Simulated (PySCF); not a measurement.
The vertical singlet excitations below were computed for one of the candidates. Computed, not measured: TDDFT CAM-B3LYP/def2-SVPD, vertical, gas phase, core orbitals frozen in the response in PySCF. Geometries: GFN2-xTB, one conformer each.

```tsv
state	E (eV)	λ (nm)	f
S1	5.06	244.8	0.082
S2	5.52	224.5	0.195
S3	5.92	209.6	0.025
S4	6.07	204.3	0.011
S5	6.45	192.2	0.017
S6	6.62	187.4	0.039
S7	6.75	183.8	0.042
S8	6.77	183.3	0.0052
```

Triplets computed (Tamm–Dancoff): 3.71, 4.96, 5.26 eV.

Task: Which structure fits? All have the formula C6H9NO.
A. `C(/C=C/NC=O)C=C`
B. `CN(C)C1=CC=CO1`
C. `C=CC(C=C)NC=O`

Result: B. Its S1, at 5.06 eV, is the lowest among the candidates; the nearest of the others has S1 at 5.51 eV. S1 is HOMO→LUMO (88%). Löwdin shares by element: HOMO carbon 49% or more, nitrogen 24% (atoms not listed hold the other 27%); LUMO carbon 40% or more, hydrogen 7% or more (atoms not listed hold the other 53%). At the same level the other candidates give, for their lowest levels:
- `C=CC(C=C)NC=O`: 5.81 eV (f 0.001); 6.55 eV (f 0.002); 6.81 eV (f 0.327); 6.94 eV (f 0.020); 7.12 eV (f 0.196); T1 4.32 eV; HOMO -8.87, LUMO 0.58 eV
- `C=CC/C=C/NC=O`: 5.51 eV (f 0.002); 5.78 eV (f 0.742); 6.02 eV (f 0.001); 6.76 eV (f 0.026); 7.01 eV (f 0.007); T1 3.84 eV; HOMO -7.98, LUMO 0.50 eV

Shape of the structure used: `[CH3:1][N:2]([CH3:3])[c:4]1[cH:5][cH:6][cH:7][o:8]1`: C1–N2–C4–C5 -19°.

Cost: 3 timed runs behind this (TDDFT CAM-B3LYP/def2-SVPD; inputs of 17 atoms) took 46 s to 1.7 min of wall time each, on one thread of Arm Neoverse N1 or Intel Xeon Platinum 8488C (where recorded). Some hosts were shared, so the times are rough.
